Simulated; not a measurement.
Au(CO)Cl (AuCClO), relaxed as a singlet with RKS PBE-D4/def2-TZVP, starting from the GFN2-xTB geometry. Force threshold 0.02 eV/Å.

In the def2 sets Au takes a core potential; there is no spin–orbit coupling. The relaxation made no stability test and no search for a lower SCF solution.

Start:

```xyz
4

Au    0.3285   -0.5420    0.1781
C    -0.5526    0.9874   -0.3304
O    -1.1243    1.9156   -0.6322
Cl    1.3484   -2.3609    0.7845
```

| step | energy (eV) | largest force component (eV/Å) | SCF passes |
| --- | --- | --- | --- |
| 1 | -19296.6965 | 1.788 | 20 |
| 2 | -19296.7717 | 0.343 | 22 |
| 3 | -19296.7736 | 0.107 | 22 |
| 4 | -19296.7741 | 0.012 | 21 |

Force components are those of the run's own axes.

End:

Cartesian coordinates in Å:
```
Au 0.322 -0.556 0.184
C -0.582 1.011 -0.335
O -1.133 1.963 -0.651
Cl 1.393 -2.418 0.802
```

By distances, no bond broke or formed. The bond that changes most is Au1–Cl4, from 2.17 to 2.23 Å (atoms count from 1).

No frequencies were taken in this run, so the end may be a saddle point.

Hardware: 4 threads of INTEL XEON PLATINUM 8581C on a shared host. Wall time 3.7 s.

Hardware: 4 threads of Intel Xeon Platinum 8581C. The machine was shared, and the program was a development build.
